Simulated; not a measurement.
Lr5+, 98 electrons, occupied as [Rn] 5f12.

Calculated with a radial shooting solver on a logarithmic mesh with Libxc functionals: scalar-relativistic Kohn-Sham, r2SCAN, spin-polarised, spherical densities, finite nucleus; open shells are filled with parallel spins first (spin-orbit coupling, left out, can overturn this in heavy ions); meta-GGA in the generalised Kohn-Sham scheme; Fermi nuclear charge, rms radius 5.95 fm (estimated from 0.836 A^(1/3) + 0.57 fm).

Energy parts (eV):
total: -1020183.47
kinetic: 1268329.78
electron-nucleus: -2639592.90
Hartree: 366854.23
exchange-correlation: -15774.58

Orbitals (lengths in bohr, moments of r in powers of bohr; r(max) is where P^2 peaks):
orbital,occ.,eigenvalue (eV),<r>,r(max),<r^2>
1s down,1,-153973.3,0.01142,0.006490,0.0001869
1s up,1,-153973.3,0.01142,0.006490,0.0001869
2s up,1,-30221.22,0.04789,0.04014,0.002747
2s down,1,-30221.22,0.04789,0.04014,0.002747
2p up,3,-23947.19,0.04633,0.03566,0.002641
2p down,3,-23947.18,0.04633,0.03566,0.002641
3s up,1,-7961.985,0.1240,0.1147,0.01766
3s down,1,-7961.462,0.1240,0.1147,0.01766
3p up,3,-6258.977,0.1311,0.1205,0.01999
3p down,3,-6258.408,0.1311,0.1205,0.01999
3d up,5,-5031.298,0.1202,0.09927,0.01687
3d down,5,-5030.859,0.1202,0.09926,0.01687
4s up,1,-2213.528,0.2657,0.2543,0.07964
4s down,1,-2213.295,0.2657,0.2543,0.07966
4p up,3,-1658.681,0.2913,0.2774,0.09632
4p down,3,-1658.552,0.2913,0.2774,0.09633
4d up,5,-1188.444,0.3010,0.2799,0.1041
4d down,5,-1188.266,0.3010,0.2799,0.1041
4f up,7,-723.1134,0.2897,0.2388,0.09724
4f down,7,-722.6915,0.2897,0.2389,0.09722
5s up,1,-569.5441,0.5370,0.5156,0.3222
5s down,1,-568.2267,0.5365,0.5152,0.3215
5p up,3,-391.1064,0.6105,0.5793,0.4180
5p down,3,-389.3266,0.6099,0.5787,0.4172
5d up,5,-226.8890,0.6987,0.6420,0.5536
5d down,5,-224.8718,0.6985,0.6413,0.5534
6s up,1,-133.0488,1.144,1.061,1.458
6s down,1,-131.7038,1.149,1.063,1.470
6p up,3,-87.8979,1.397,1.273,2.176
6p down,3,-87.0808,1.404,1.277,2.199
5f up,7,-75.2135,0.9209,0.7509,1.001
5f down,5,-73.3477,0.9263,0.7513,1.015

The highest occupied level is 5f down at -73.348 eV. The spin density at the nucleus is -5.53 e/bohr^3 (1s 0.05, 2s -1.57, 3s -26.60, 4s 33.71, 5s -81.52, 6s 70.39). Summed over all electrons, <r^2> = 40.30 bohr^2, which gives a Langevin (diamagnetic) susceptibility term of -31.9 x 10^-6 cm^3/mol. The electron density at the nucleus is 1.781e+07 e/bohr^3 (large components only). The density falls to 0.001 e/bohr^3 at r = 2.94 bohr. For comparison, the ionisation energy in NIST's Atomic Spectra Database is 80 eV (theoretical). In exact Kohn-Sham theory the highest level is minus the ionisation energy, but local and semilocal functionals leave it too shallow, through self-interaction and a potential that decays too fast; potentials with the right tail come closer.

Run time: the run behind this took 0.27 s of wall time on one thread (processor not recorded).
